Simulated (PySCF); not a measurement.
AlH₅O, neutral, multiplicity 1. Atoms are numbered in the order given.

```xyz
7

Al    -0.7862    -0.0160     0.0000
H     -1.2454     1.5050     0.0000
H     -0.8815    -0.8365     1.3694
H     -0.8815    -0.8365    -1.3694
O      1.2474     0.1237     0.0000
H      1.6251    -0.3071     0.7802
H      1.6251    -0.3071    -0.7802
```

Coordinates come from a TPSSh-D3(BJ)/def2-TZVP optimisation.

Vertical ionisation energy (IE) and electron affinity (EA) in eV. Rows of orbital energies are one-electron estimates. Where ΔSCF, EOM or ADC give a negative EA the extra electron is unbound and the value depends on the basis.

```
level                                                  IE          EA
---------------------------------------------  ----------  ----------
−ε(HOMO), −ε(LUMO), ωB97X/def2-TZVPD (PySCF)        10.08       -0.74
−ε(HOMO), −ε(LUMO), r2SCAN/def2-TZVPD (PySCF)  (withheld)  (withheld)
ADC(2)/aug-cc-pVDZ (PySCF)                          10.26       -0.09
```

**Question.** What belongs in the gaps? (Estimate from the structure and the level; the computed values follow.)

**Answer.** 
- −ε(HOMO), −ε(LUMO), r2SCAN/def2-TZVPD (PySCF), IE: 6.64
- −ε(HOMO), −ε(LUMO), r2SCAN/def2-TZVPD (PySCF), EA: 1.21

**Question.** Beyond the first one, list the lowest photoelectron lines from ADC(2)/aug-cc-pVDZ (PySCF) with their pole strengths (two spins summed). (The exact figures need the calculation; the answer reports its results.)

**Answer.** 10.44 eV (1.87), 12.86 eV (1.82), 14.57 eV (1.78), 17.03 eV (1.77), 20.30 eV (1.78).
